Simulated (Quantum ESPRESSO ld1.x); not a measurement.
ld1.x (Quantum ESPRESSO 7.5) input

```
 &input
    zed=51.0,
    iswitch=1,
    rel=2,
    dft='SLA-PW-RW86-PBC',
    config='[Ne] 3s2 3p2.5 4p0.5 4s0 3d0',
    rel_dist='average',
    lsmall=.true.,
    prefix='ld1',
    max_out_wfc=37,
    file_charge='ld1.rho',
 /
```

Command: `OMP_NUM_THREADS=1 ld1.x < ld1.in > ld1.out`

Output (excerpt):

```
     Program LD1 v.7.5 starts

     --------------------------- All-electron run ----------------------------

     dirac relativistic calculation

     atomic number is 51.00
     dft =SLA-PW-RW86-PBC   lsd =0 sic =0 latt =0  beta=0.20 tr2=1.0E-14
     Exchange-correlation= SLA-PW-RW86-PBC
                           (   1   4  13   4   0   0   0)
     mesh =2069 r(mesh) = 100.70288 a.u. xmin = -8.00 dx = 0.00800
     1 Ry =  13.60569312 eV, c = 137.03599908

     n l j   nl                  e(Ry)          e(Ha)          e(eV)
     Spin orbit split results
     1 0 0.5 1S 1( 2.00)     -2382.0735     -1191.0368    -32409.7615
     2 0 0.5 2S 1( 2.00)      -487.3384      -243.6692     -6630.5764
     2 1 0.5 2P 1( 2.00)      -467.2310      -233.6155     -6357.0016
     2 1 1.5 2P 1( 4.00)      -448.2155      -224.1078     -6098.2831
     3 0 0.5 3S 1( 2.00)      -188.6585       -94.3292     -2566.8295
     3 1 0.5 3P 1( 0.83)      -181.4615       -90.7307     -2468.9092
     3 1 1.5 3P 1( 1.67)      -176.7657       -88.3828     -2405.0197
     4 1 0.5 4P 1( 0.17)       -95.7295       -47.8648     -1302.4667
     4 1 1.5 4P 1( 0.33)       -93.9380       -46.9690     -1278.0919
     4 0 0.5 4S 1( 0.00)       -98.7699       -49.3850     -1343.8330
     3 2 1.5 3D 1( 0.00)      -166.4395       -83.2197     -2264.5242
     3 2 2.5 3D 1( 0.00)      -165.3265       -82.6633     -2249.3821
     Averaged results
     1 0     1S 1( 2.00)     -2382.0735     -1191.0368    -32409.7615
     2 0     2S 1( 2.00)      -487.3384      -243.6692     -6630.5764
     2 1     2P 1( 6.00)      -454.5540      -227.2770     -6184.5226
     3 0     3S 1( 2.00)      -188.6585       -94.3292     -2566.8295
     3 1     3P 1( 2.50)      -178.3310       -89.1655     -2426.3162
     4 1     4P 1( 0.50)       -94.5352       -47.2676     -1286.2168
     4 0     4S 1( 0.00)       -98.7699       -49.3850     -1343.8330
     3 2     3D 1( 0.00)      -165.7717       -82.8859     -2255.4390

     final scf error:  3.3E-16 reached in  17 iterations

     Etot =  -10785.104243 Ry,   -5392.552122 Ha, -146738.818634 eV

     Ekin =   11483.241074 Ry,    5741.620537 Ha,  156237.454105 eV
     Encl =  -23568.137997 Ry,  -11784.068999 Ha, -320660.853073 eV
     Eh   =    1506.767064 Ry,     753.383532 Ha,   20500.610284 eV
     Exc  =    -206.974384 Ry,    -103.487192 Ha,   -2816.029950 eV
```

Run on one thread of a shared host, so times are rough (Intel(R) Xeon(R) Processor @ 2.60GHz): 0.61 s of CPU time, 0.63 s wall, 17 iterations on 2069 mesh points.
